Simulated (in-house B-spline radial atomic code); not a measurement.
**Ionising Po⁴⁺ with different functionals**

Computed with a radial B-spline atomic code at the basis-set limit: scalar-relativistic (spin-free X2C) Hamiltonian, Fermi nucleus of rms radius 5.5628 fm, spin-polarised at highest spin, spherical fractional occupations for the functionals, and exact exchange of hybrids averaged over the configuration. The ionisation energy is the difference of two self-consistent energies, [Xe] 4f14 5d10 6s2 → [Xe] 4f14 5d10 6s1, without Breit or QED terms; ε is the level of the shell that loses the electron (its least bound occupied spin orbital). There is no spin-orbit coupling in this Hamiltonian.

```
   method                    rung  ΔSCF (eV)  -ε(6s) (eV)
     PBE0           global hybrid          ?            ?
    B3LYP           global hybrid      59.26        54.82
    TPSSh           global hybrid      58.78        53.97
BHandHLYP           global hybrid      58.60        55.91
  r2SCAN0           global hybrid      58.66        54.99
    B97-1           global hybrid          ?            ?
    HSE06  range-separated hybrid      58.88        54.42
    wB97X  range-separated hybrid      58.72        57.23
CAM-B3LYP  range-separated hybrid      59.17        56.48
  LC-wPBE  range-separated hybrid      58.77        57.67
```

**Question.** What does PBE0 give?

**Answer.** ΔSCF 58.87 eV, and -ε(6s) = 54.82 eV.

**Question.** What does B97-1 give?

**Answer.** ΔSCF 59.03 eV, and -ε(6s) = 54.59 eV.

**Question.** Among the functionals, which spreads more, the ΔSCF values or the orbital energies?

**Answer.** The orbital energies: ΔSCF values span about 0.66 eV and the orbital energies 3.70 eV; here energy differences depend much less on the functional than eigenvalues do.

**Question.** How do they compare with the NIST value?

**Answer.** NIST lists 57 eV ± 1.9 (tabulated theory, ground level to ground level). Errors run from +1.60 to +2.26 eV; all lie within about twice that uncertainty, so the table can't rank the methods.

Run times: 10 timed runs behind this took 0.72 to 5.4 s of wall time each (median 0.92 s), on one thread (processor not recorded).
